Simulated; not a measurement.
`C[SiH2][SiH](O)F` + `BN[SiH3]` → `BN([SiH3])[SiH2]C` + `O[SiH2]F`  (cleavage of the Si–Si bond)

Gas-phase electronic energies from the program, PBE0-D4/def2-TZVP geometries. CBS: MP2 limit from def2 TZ/QZ plus the TZ coupled-cluster correction, frozen cores. DFT in def2-TZVPP. Each species was taken in one conformer, which may not be the lowest.

(1) Is it downhill or uphill in electronic energy at CCSD(T)/CBS, and by how much? (Estimate.)

(2) What do these levels give: r2SCAN-D4, PBE0-D4, r2SCANh-D4, revPBE, BLYP, MP2/def2-SVP? (An estimate is asked.)

(3) What do rigid-rotor, harmonic-oscillator terms from PBE0-D4/def2-TZVP frequencies (298.15 K, 1 bar) make of the CCSD(T)/CBS value? (Estimate.)

Largest T1 diagnostic among the species: 0.012.

## Answers

(1) Computed: Downhill: ΔE = -14.7 kcal/mol.

(2) The program gave: r2SCAN-D4 -12.4, PBE0-D4 -10.6, r2SCANh-D4 -12.8, revPBE -6.8, BLYP -9.6, MP2/def2-SVP -15.2 kcal/mol.

(3) The program gave: ΔZPE = -1.1 kcal/mol, ΔH = -16.1 kcal/mol, ΔS = -14 J/(mol·K), ΔG = -15.1 kcal/mol. Modes under 50 cm⁻¹ make the entropy rough.

From PBE to PBE0 (25 % exact exchange), in def2-TZVPP and without D4, ΔE moves by −1.9 kcal/mol. Leaving LDA and LC-ωPBE aside and taking each functional with its dispersion term where it has one, the values, not all of them listed here, spread over 6.1 kcal/mol, from BHLYP-D4 to PBE-D4. LDA lies −2.1 kcal/mol from PBE without D4.

Wall-clock times of runs on species here: PBE0-D4/def2-TZVP vibrational analysis (4 runs), 32 s to 4.6 min each. They ran on 2 to 4 threads of various AMD EPYC and Arm Neoverse processors (where recorded), plus one NVIDIA H100 GPU for one of the runs. Some shared hosts and GPUs; development build.
